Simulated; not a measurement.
Two isomers of C2H6FSi: A = `CC[SiH]F`•, B = `C[Si](C)F`•.

Program: an electronic-structure code. Geometries: PBE0-D4/def2-TZVP. ΔE: electronic, gas phase. CCSD(T)/CBS is the MP2 limit (def2-TZVPP, def2-QZVPP) plus CCSD(T) − MP2 in def2-TZVPP, frozen cores. DFT in def2-TZVPP. B3LYP here is the variant with VWN-RPA as its local correlation; programs differ in this. Open shells (•) are unrestricted, without spin–orbit coupling. One conformer a species, not always the lowest.

Question: Which isomer does CCSD(T)/CBS put lower? Give the gap. (An estimate is asked.)

Answer: The calculation gave: B, by 59.2 kJ/mol.

Question: Give E(B) − E(A) in kJ/mol with B3LYP-D4, PBE0-D4, B3LYP, PBE-D4, CCSD(T)/def2-TZVPP, MP2/def2-TZVPP, ωB97M-V. (An estimate is asked.)

Answer: Computed: B3LYP-D4 -58.3, PBE0-D4 -59.4, B3LYP -58.9, PBE-D4 -59.2, CCSD(T)/def2-TZVPP -57.0, MP2/def2-TZVPP -58.8, ωB97M-V -59.5. None reverses the order clearly.

Question: Does the order hold for the free energy at 298.15 K (harmonic terms from PBE0-D4)? (Estimate.)

Answer: The calculation gave: Yes: G(B) − G(A) = -60.3 kJ/mol, for one conformer each.

Largest T1 diagnostic: 0.012.

Leaving LDA and LC-ωPBE aside and taking each functional with its dispersion term where it has one, the values, not all of them listed here, spread over 6.4 kJ/mol, from r2SCAN-D4 to ωB97X-V. At CCSD(T), def2-SVP lies +15.0 kJ/mol from the extrapolated value and def2-TZVPP +2.2 kJ/mol.

Wall-clock times of runs on species here (10 atoms): PBE-D4/def2-TZVPP single point (2 runs), 2.4 to 2.7 s each; r2SCAN-D4/def2-TZVPP single point (2 runs), 5.5 to 6 s each; wB97M-V/def2-TZVPP single point (2 runs), 9.5 to 12 s each; CCSD(T)/def2-TZVPP single point (2 runs), 3.5 to 3.9 min each. They ran on 4 threads of Arm Neoverse V2. The hosts were shared, and the program was a development build.
